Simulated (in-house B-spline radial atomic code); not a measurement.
Orbital energies and mean radii along the 47-electron series, configuration [Kr] 4d10 4f1. The effective charge is n√(-2ε), a non-relativistic measure. Computed with a B-spline radial code for spherical atoms: non-relativistic Hartree-Fock, average of the configuration, point nuclei.

For ions that NIST doesn't list, the configuration is carried over from the isoelectronic series.

This level leaves out relativity, spin-orbit splitting included, which matters for heavy ions.

```tsv
ion	Z	energy of 4p (Eh)	mean radius of 4p (bohr)	energy of 4s (Eh)	mean radius of 4s (bohr)	energy of 3p (Eh)	mean radius of 3p (bohr)	effective charge of 4p
Hs61+	108	-168.14	0.27167	-174.47	0.27621	-356.36	0.1334	73.351
Mt62+	109	?	?	?	?	?	?	?
Ds63+	110	?	?	?	?	?	?	?
Rg64+	111	?	?	?	?	?	?	?
Cn65+	112	-187.23	0.25932	-193.9	0.26397	-392.92	0.12796	77.405
Fl67+	114	-197.16	0.25356	-204	0.25825	-411.87	0.12541	79.43
Mc68+	115	-202.22	0.25077	-209.14	0.25548	-421.51	0.12417	80.442
Lv69+	116	-207.33	0.24805	-214.34	0.25277	-431.26	0.12295	81.454
Ts70+	117	-212.52	0.24539	-219.61	0.25012	-441.12	0.12176	82.465
Og71+	118	-217.76	0.24278	-224.94	0.24753	-451.1	0.12059	83.477
```

Q: Fill in the row of Mt62+.

A: energy of 4p (Eh): -172.82; mean radius of 4p (bohr): 0.26847; energy of 4s (Eh): -179.23; mean radius of 4s (bohr): 0.27304; energy of 3p (Eh): -365.33; mean radius of 3p (bohr): 0.132; effective charge of 4p: 74.365.

Q: Fill in the row of Ds63+.

A: energy of 4p (Eh): -177.56; mean radius of 4p (bohr): 0.26535; energy of 4s (Eh): -184.06; mean radius of 4s (bohr): 0.26995; energy of 3p (Eh): -374.42; mean radius of 3p (bohr): 0.13062; effective charge of 4p: 75.378.

Q: Fill in the row of Rg64+.

A: energy of 4p (Eh): -182.36; mean radius of 4p (bohr): 0.2623; energy of 4s (Eh): -188.95; mean radius of 4s (bohr): 0.26692; energy of 3p (Eh): -383.61; mean radius of 3p (bohr): 0.12928; effective charge of 4p: 76.392.

Q: How does the screening of 4p change?

A: Z less the effective charge goes from 34.65 at Z = 108 to 34.52 at Z = 118.

Cost: 10 timed runs behind this needed 0.05 to 0.09 s of wall time each (median 0.08 s), on one thread (processor not recorded).
